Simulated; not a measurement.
Reactions of CH$_{3}$FOSSi (`O[Si]1(F)CS1`).

Isolated molecules relaxed with PBE0-D4/def2-TZVP; ΔE leaves out vibrations. CBS: MP2 limit from def2 TZ/QZ plus the TZ coupled-cluster correction, frozen cores. Functionals use def2-TZVPP. B3LYP here is the variant with VWN-RPA as its local correlation; programs differ in this. Elements past krypton have def2 core potentials. For Ge, I, In, Mg outer-core shells are correlated without core-valence functions, which leaves a few kJ/mol of doubt a bond. Scalar relativity is left out up to krypton. One conformer a species, not always the lowest.

```json
{"reaction": "`O[Si]1(F)CS1` + `CC(C)S` → `O[SiH]1CS1` + `CC(C)(F)S`", "CCSD(T)/CBS(def2) (kcal/mol)": "?"}
{"reaction": "`O[Si]1(F)CS1` + `N[SiH](F)CF` → `F[Si]1(F)CS1` + `N[SiH](F)CO`", "CCSD(T)/CBS(def2) (kcal/mol)": "-8.0"}
{"reaction": "`O[Si]1(F)CS1` + `[CH3][Mg][F]` → `C[Si]1(F)CS1` + `[OH][Mg][F]`", "CCSD(T)/CBS(def2) (kcal/mol)": "-8.3"}
{"reaction": "`O[Si]1(F)CS1` + `[F][InH][GeH3]` → `F[Si]1([GeH3])CS1` + `[OH][InH][F]`", "CCSD(T)/CBS(def2) (kcal/mol)": "26.1"}
{"reaction": "`O[Si]1(F)CS1` + `OB([SiH3])CI` → `F[Si]1([SiH3])CS1` + `OB(O)CI`", "CCSD(T)/CBS(def2) (kcal/mol)": "?"}
{"reaction": "`O[Si]1(F)CS1` + `[CH3][Ge]([NH2])([F])[Cl]` → `N[Si]1(F)CS1` + `[CH3][Ge]([OH])([F])[Cl]`", "CCSD(T)/CBS(def2) (kcal/mol)": "2.5"}
{"reaction": "`O[Si]1(F)CS1` + `F[SiH2]CS` → `F[SiH]1CS1` + `OC(S)[SiH2]F`", "CCSD(T)/CBS(def2) (kcal/mol)": "46.5"}
```

Fill in the missing values. (Best estimate.)

The calculation gave: `O[Si]1(F)CS1` + `CC(C)S` → `O[SiH]1CS1` + `CC(C)(F)S`: +48.7 kcal/mol; `O[Si]1(F)CS1` + `OB([SiH3])CI` → `F[Si]1([SiH3])CS1` + `OB(O)CI`: -9.6 kcal/mol.

Largest T1 diagnostic: 0.017, for `[OH][InH][F]`.

Wall-clock times of runs on species here (4 to 12 atoms): PBE0-D4/def2-TZVPP single point (22 runs), 0.6 to 12 s each on 2 to 4 threads; PBE0-D4/def2-TZVP vibrational analysis (15 runs), 8 s to 5 min each on 2 to 4 threads, plus one NVIDIA H100 GPU for one of the runs. They ran on various AMD EPYC, Arm Neoverse and Intel Xeon processors (where recorded). Some hosts and some GPUs were shared, and the program was a development build.
